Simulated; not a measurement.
Input (B3LYP-D3(BJ)/def2-TZVP):

Input:
```yaml
crystal:
  periodic: [false, false, false]
  atoms:
    - {symbol: Si, position_ang: [0.17380872, -0.02443311, 0.62247452]}
    - {symbol: H, position_ang: [1.38505849, -0.38833152, -0.08485722]}
    - {symbol: Cl, position_ang: [-1.49569184, 0.39949674, -0.47990788]}
basis:
  gaussian:
    orbitals: def2-TZVP
hamiltonian:
  xc: b3lyp
  dispersion: d3bj
magnetization: {spin_polarized: true, initial_magnetization: 2}
relax: {f_tol: 0.002, max_steps: 150}
```

End of the output:

```
reference -20416.34628436 eV, -750.2868872538 hartree; 17, 15 occupied and 63, 65 virtual orbitals, 568 factors
relax step   2: F+E_penalty+E_count = -20416.44769067 eV  Δ(F+E_penalty+E_count) = -2.006e-2 eV  max|allowed force component| = 2.140e-1 eV/Å  Δτ_max = 0.0356 Å  (28 SCF iters, accepted)
these checks for a lower state are left out or cut short: starts, cluster_reference, orbital_swaps, neighbouring_geometries, increment
integrals: 0.02 GiB planned
568 factors; their error is unknown
mean field: 0.25 GiB planned
mean field -20416.34819960 eV, -750.2869576375 hartree, gradient 4.9e-5 eV, S^2 2.002914; 0 other end points of the search recorded, 0 dependent functions left out
the calculation of the forces begins
reference -20416.34839861 eV, -750.2869649511 hartree; 17, 15 occupied and 63, 65 virtual orbitals, 568 factors
relax step   3: F+E_penalty+E_count = -20416.44966308 eV  Δ(F+E_penalty+E_count) = -1.972e-3 eV  max|allowed force component| = 1.171e-2 eV/Å  Δτ_max = 0.0125 Å  (28 SCF iters, accepted)
these checks for a lower state are left out or cut short: starts, cluster_reference, orbital_swaps, neighbouring_geometries, increment
integrals: 0.02 GiB planned
568 factors; their error is unknown
mean field: 0.25 GiB planned
mean field evaluation 32: about -20416.3482 eV, gradient 3.6e-5 eV
mean field -20416.34819443 eV, -750.2869574476 hartree, gradient 3.6e-5 eV, S^2 2.002919; 0 other end points of the search recorded, 0 dependent functions left out
the calculation of the forces begins
reference -20416.34839348 eV, -750.2869647623 hartree; 17, 15 occupied and 63, 65 virtual orbitals, 568 factors
relax step   4: F+E_penalty+E_count = -20416.44967140 eV  Δ(F+E_penalty+E_count) = -8.320e-6 eV  max|allowed force component| = 8.156e-4 eV/Å  Δτ_max = 0.0011 Å  (23 SCF iters, accepted)
integrals: 0.02 GiB planned
568 factors; their error is unknown
mean field: 0.25 GiB planned
mean field -20416.34819443 eV, -750.2869574476 hartree, gradient 3.6e-5 eV, S^2 2.002919; 1 other end points of the search recorded, 0 dependent functions left out
the calculation of the forces begins
reference -20416.34839348 eV, -750.2869647623 hartree; 17, 15 occupied and 63, 65 virtual orbitals, 568 factors
Total energy: -20416.44987045 eV, -750.2906939722 hartree
Atom 0 at     0.166244    -0.020984     0.658380 Å, force     0.000698    -0.000225    -0.000816 eV/Å
Atom 1 at     1.391363    -0.390954    -0.108030 Å, force    -0.000035     0.000037     0.000741 eV/Å
Atom 2 at    -1.494432     0.398670    -0.492640 Å, force    -0.000664     0.000188     0.000075 eV/Å
Dipole moment:     0.170102    -0.043232     0.111278 e Å
```

This is an excited triplet: at this geometry the singlet lies 1.19 eV lower at CCSD(T)/CBS(aug-cc-pV(T+d)Z,aug-cc-pV(Q+d)Z).
